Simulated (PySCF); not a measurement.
**Rn(3+) (radon, charge +3): UHF calculation**

Configuration: [Xe] 4f14 5d10 6s2 6p3, high-spin 4S determinant. All numbers are calculated (PySCF 2.14, scalar relativity through the core potential, in aug-cc-pV5Z-PP with ECP60MDF).

```
Total energy             : -285.444955 hartree
One-electron energy      : -470.9321 hartree
Hartree (Coulomb) energy : 204.1793 hartree
Exchange energy          : -18.6922 hartree
⟨S²⟩                     : 3.7529
⟨L²⟩                     : 0.000
Sum of ⟨r⟩               : 27.85 bohr
Sum of ⟨r²⟩              : 42.46 bohr²
Time after the integrals : of the order of 5 core-seconds
```

```json
{"shell": "5s α", "electrons": "1", "mean orbital energy (eV)": "-258.26", "rms radius, mean of both spins (bohr)": "0.829"}
{"shell": "5s β", "electrons": "1", "mean orbital energy (eV)": "-257.33", "rms radius, mean of both spins (bohr)": "0.829"}
{"shell": "5p α", "electrons": "3", "mean orbital energy (eV)": "-182.23", "rms radius, mean of both spins (bohr)": "0.932"}
{"shell": "5p β", "electrons": "3", "mean orbital energy (eV)": "-181.46", "rms radius, mean of both spins (bohr)": "0.932"}
{"shell": "5d α", "electrons": "5", "mean orbital energy (eV)": "-88.208", "rms radius, mean of both spins (bohr)": "1.14"}
{"shell": "5d β", "electrons": "5", "mean orbital energy (eV)": "-87.442", "rms radius, mean of both spins (bohr)": "1.14"}
{"shell": "6s α", "electrons": "1", "mean orbital energy (eV)": "-60.421", "rms radius, mean of both spins (bohr)": "1.91"}
{"shell": "6s β", "electrons": "1", "mean orbital energy (eV)": "-52.484", "rms radius, mean of both spins (bohr)": "1.91"}
{"shell": "6p α", "electrons": "3", "mean orbital energy (eV)": "-40.718", "rms radius, mean of both spins (bohr)": "2.28"}
```

Energies and moments cover only the electrons outside the core potential. Spin-orbit coupling, which splits the p, d and f shells strongly at this Z, is absent. Spin-orbit coupling is strong in this species (close to jj coupling), so the high-spin LS determinant is a model state, not a physical level.
